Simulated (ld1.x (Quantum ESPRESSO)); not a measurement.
## What one change does to a pseudopotential (Cm, TM semilocal)

curium, norm-conserving Troullier–Martins (semilocal form), made with ld1.x (Quantum ESPRESSO) 7.5 (LDA (PZ), scalar-relativistic). Core [Xe] 4f14 5d10 6s2, reference 5f7 6p6 6d1 7s1.5 7p0 (charge +0.5). Waves: 7s (bound): rc 3.00 bohr; 6p (bound): rc 1.70 bohr; 6d (bound): rc 2.65 bohr; 5f (bound): rc 1.30 bohr. Local part: the f channel. Core correction: none.

All-electron outer shells of the reference configuration (LDA (PZ), scalar-relativistic, ld1.x):

| shell | level (eV) | outermost node (bohr) | outermost maximum (bohr) |
| --- | --- | --- | --- |
| 5d | -124.13 | 0.40 | 0.73 |
| 6s | -59.39 | 0.71 | 1.23 |
| 6p | -29.21 | 0.82 | 1.49 |
| 5f | -10.02 | 0.40 | 0.91 |
| 7s | -7.36 | 1.60 | 3.15 |
| 6d | -5.02 | 0.98 | 2.22 |
| 7p | -3.31 | 2.04 | 4.42 |

Change: wave 5f (bound): rc 1.30 bohr becomes 5f (bound): rc 1.70 bohr.

Cutoffs: the cutoffs (Ry, on a coarse ladder) from which the occupation-weighted sum of valence levels, in a spherical-Bessel basis at the reference potential, stays within 10 and 1 mRy of its value at 400 Ry; they do not see the model core or the augmentation charge, which bear on the density cutoff. Errors are all-electron minus pseudo energies relative to the spin-unpolarised reference configuration.

Task: How do hardness, ghosts and transferability respond?

Result: The potential gets softer (140 Ry and 160 Ry → 110 Ry and 140 Ry); of the 8 tests that both files solve, the error grows in 0 and shrinks in 1 by more than 15 % and 0.3 meV (median size 15.8 → 15.7 meV); the range in which the f phases agree narrows (upper end at the end of the scan → 1.0); neither file shows a bound ghost at the reference potential, the only one tested. A larger radius leaves more room for a smooth pseudo-wave, so fewer plane waves are needed. A semilocal file is local in each channel, so a ghost entry of none says nothing of the separable form that plane-wave codes build from it.

```csv
quantity,base,changed
"cutoff, loose",140 Ry,110 Ry
"cutoff, tight",160 Ry,140 Ry
loose cutoff by channel (10 mRy a level),"s 6 Ry, p 30 Ry, d 10 Ry, f 120 Ry","s 6 Ry, p 30 Ry, d 10 Ry, f 90 Ry"
bound ghosts,none,none
"tests counted (converged, no solver errors)",8 of 9,8 of 9
"error for 5f7 6p6 6d1 7s2 7p0, meV [ΔE -3.01 eV]",+2.0,+1.9
"error for 5f7 6p6 6d1 7s1 7p0, meV [ΔE 4.38 eV]",-2.7,-2.7
"error for 5f7 6p6 6d1 7s0 7p0, meV [ΔE 17.53 eV]",-15,-15
"error for 5f7 6p6 6d2 7s0 7p0, meV [ΔE 6.57 eV]",-17,-17
"error for 5f7 6p5 6d1 7s2 7p0, meV [ΔE 27.78 eV]",-66,-67
"error for 5f7 6p6 6d0 7s0 7p0, meV [ΔE 36.52 eV]",-5.4,-4.1
"error for 5f7 6p6 6d1 7s1.5 7p0 (spin-polarised), meV [ΔE -7.03 eV]",+8800,+8605
"error for 5f7 6p6 6d1 7s2 7p0 (spin-polarised), meV [ΔE -9.76 eV]",+8819,+8623
s: phases at 3.25 bohr within 0.05 rad from the reference energy up to (Ry; the scan ends near 5),1.5,1.5
p: phases at 3.25 bohr within 0.05 rad from the reference energy up to (Ry; the scan ends near 5),0.4,0.4
d: phases at 3.25 bohr within 0.05 rad from the reference energy up to (Ry; the scan ends near 5),1.8,1.8
f: phases at 3.25 bohr within 0.05 rad from the reference energy up to (Ry; the scan ends near 5),to the end of the scan,1.0
```

Base: Tests not counted: 5f7 6p6 6d1 7s1 7p1 (solver errors, printed error -23.1 eV). Changed file: Tests not counted: 5f7 6p6 6d1 7s1 7p1 (solver errors, printed error -9.2 eV).

Time and hardware: of two timed runs behind this, the shorter took 2.6 s of wall time and the longer 4 s, on one thread (processor not recorded).
